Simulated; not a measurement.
Species: the scandium ion Sc+. Configuration: [Ne] 3s2 3p5 3d1 4s1 5s1 (not the ground configuration).

Method: Dirac Kohn-Sham, LDA (Slater exchange, VWN5 correlation), spin-unpolarised, spherical densities, finite nucleus; open shells are shared between the two j in proportion to 2j + 1; Fermi nuclear charge, rms radius 3.5459 fm; computed with a radial shooting solver on a logarithmic mesh with Libxc functionals.

Energy parts (eV):
part                      energy
total                 -20695.227
kinetic                20865.901
electron-nucleus      -48888.545
Hartree                 8319.361
exchange-correlation    -991.945

Orbitals (lengths in bohr, moments of r in powers of bohr; <r^-3> diverges for s and p1/2; r(max) is where P^2 peaks):
orbital     occ.  eigenvalue (eV)  <r^-3>   r(max)   <1/r>      <r>
1s1/2          2        -4406.632       -  0.04790   20.73  0.07319
2s1/2          2        -493.7117       -   0.2842   4.297   0.3442
2p1/2          2        -412.0460       -   0.2306   4.234   0.3061
2p3/2          4        -407.4064   220.0   0.2328   4.185   0.3087
3s1/2          2         -72.9768       -   0.9189   1.333    1.057
3p1/2    1.66667         -51.8132       -   0.9489   1.219    1.127
3p3/2    3.33333         -51.2617   26.30   0.9550   1.209    1.134
3d3/2        0.4         -19.5778   2.008    1.004  0.9230    1.400
3d5/2        0.6         -19.5324   1.990    1.006  0.9211    1.402
4s1/2          1         -14.2981       -    2.620  0.4504    2.956
5s1/2          1          -4.9800       -    6.392  0.1964    6.685

The highest occupied level is 5s1/2 at -4.980 eV. The density falls to 0.001 e/bohr^3 at r = 4.07 bohr. The electron density at the nucleus is 7218 e/bohr^3.

Run on one thread of a shared host, so times are rough (Arm Neoverse V2): 0.08 s of CPU time, 0.08 s wall, 13 iterations on 2314 mesh points.
